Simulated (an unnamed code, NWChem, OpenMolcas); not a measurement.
**Computed against measured: atomisation enthalpy at 298 K**

8 molecules with halogens; the atomisation enthalpy at 298 K in kJ/mol, computed less measured. Shapes, held fixed at every level: PBE0-D4/def2-TZVP. Flexible molecules stand in one conformer, not always the lowest. Thermal terms are harmonic and unscaled (PBE0-D4/def2-TZVP); the spin-orbit lowering of the free atoms is taken from their spectra. Programs: unnamed code, NWChem 7.3.0, OpenMolcas 26.06. A level may come from different programs for different species; with the same settings they agree closely. Measured values: Active Thermochemical Tables, CRC Handbook of Chemistry and Physics, NIST-JANAF tables.

Levels: A = HF/3-21G; B = BLYP/def2-SVPD; C = r2SCAN/def2-SVPD; D = B3LYP/def2-SVPD.

```csv
molecule,from tabulated heats,A,B,C,D
AlCl2F (SMILES [F][Al]([Cl])[Cl]),1442,-529,-83,0,-74
CClF3 (SMILES FC(F)(F)Cl),1787,-898,+1,+35,-29
CH2Br2 (dibromomethane),1373,-524,-35,+8,-31
CH2BrCl (bromochloromethane),1431,-571,-38,+6,-33
CH3I (methyl iodide),1463,-453,-34,-10,-22
"C2H2Cl2 (trans-1,2-dichloroethylene)",2107,-855,-27,+20,-29
C2HF3 (SMILES FC=C(F)F),2378,-992,+61,+60,+24
"C2H4F2 (1,2-difluoroethane)",2915,-995,+11,+31,+11
```

(1) Sum up the errors.

Answers

(1) 
| level | kind | mean error | mean absolute error | worst case |
| --- | --- | --- | --- | --- |
| HF/3-21G | Hartree–Fock | -727.1 | 727.1 | C2H4F2 |
| BLYP/def2-SVPD | GGA | -18.0 | 36.2 | AlCl2F |
| r2SCAN/def2-SVPD | meta-GGA | +18.8 | 21.2 | C2HF3 |
| B3LYP/def2-SVPD | global hybrid | -22.9 | 31.6 | AlCl2F |

On this set r2SCAN/def2-SVPD has the smallest mean absolute error and HF/3-21G the largest. HF/3-21G is too low in 8 of 8; r2SCAN/def2-SVPD is too high in 6 of 8; B3LYP/def2-SVPD is too low in 6 of 8. The heats of C2H2Cl2 (trans-1,2-dichloroethylene) come from older tables and can be uncertain by 10 kJ/mol or more. The molecules' own spin-orbit lowering is left out, so errors for iodides read a little too negative. Heats of the atoms come from ATcT where it has them. The levels differ in basis as well as in method. With so many references in doubt the order of the levels isn't settled. The tabulated values of AlCl2F, C2HF3 are in doubt (older tables, estimates, or at odds with other calculations) and kept here. Over the 6 molecules whose values aren't doubted the mean absolute errors are A 716.0; B 24.3; C 18.3; D 25.8. A functional in a double-zeta set wins here by errors that cancel. For HF/3-21G the error tends to grow with the atomisation enthalpy. Hartree–Fock lacks correlation and underbinds. For atoms past krypton def2 sets carry core potentials with scalar relativity. All-electron rows are non-relativistic unless named. Relativity is left out for Br. The set is small.

Timing: PBE0-D4/def2-TZVP vibrational analysis in the unnamed code (6 runs, 5 to 8 atoms), 15 to 42 s each on 2 to 4 threads. Some hosts were shared, so the times are rough. The unnamed code was a development build.
